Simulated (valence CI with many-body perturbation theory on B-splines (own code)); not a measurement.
Values are calculated unless marked as measured or tabulated.
## Basis-set convergence for Md80+

Method: valence CI with perturbative core correlation (CI+MBPT): three valence electrons over a frozen Dirac-Fock core [Ar], radial functions for each j: 7 s, 7 p, 8 d, 6 f, 4 g, 1 h, with the one-electron correlation potential Σ1 (screened to all orders), the two-electron term Σ2, the three-electron term Σ3, Breit, model QED; selected single and double excitations, second order for the rest, scaled by the run's own slope (own B-spline code, finite nucleus).

The last digits are not significant, and no measured levels were compared; by estimate large intervals hold to a few tenths of a per cent, small ones and those within an open d or f shell to about a per cent. The list stops below the first excitations out of the core. Only levels of the ground parity were solved; by the run's estimate the other parity begins above the list, which can be wrong where configurations are misplaced.

The reference run has the lowest level (3d3/2^3) J=3/2 and an ionisation energy of 11133.0 eV. Its largest variational space holds 3969 state functions.

Levels are named by their leading jj configuration (3d3/2^4 stands for four electrons in 3d with j = 3/2), which in mixed levels can hold well under half, so a name can repeat and another be missing.

Changed runs:
A. basis 6 s, 6 p, 5 d, 5 f, 1 g
B. basis 5 s, 5 p, 4 d, 4 f

Excitation energies of the reference run in cm⁻¹, and shifts in cm⁻¹:

```tsv
Level	Reference	A	B
(3d3/2^2 3d5/2) J=5/2	2455080	-247	-466
(3d3/2^2 3d5/2) J=3/2	2526170	-167	-187
(3d3/2^2 3d5/2) J=9/2	2549830	+99	+295
(3d3/2^2 3d5/2) J=7/2	2569750	+49	+171
(3d3/2^2 3d5/2) J=1/2	2590030	-17	+139
Ionisation energy (eV)	11133.0	-0.068	-0.11
```

Timing: 3 timed runs behind this took 20 to 25 s of wall time each, on one thread of Arm Neoverse N1. The hosts were shared with other jobs, which can slow a run.
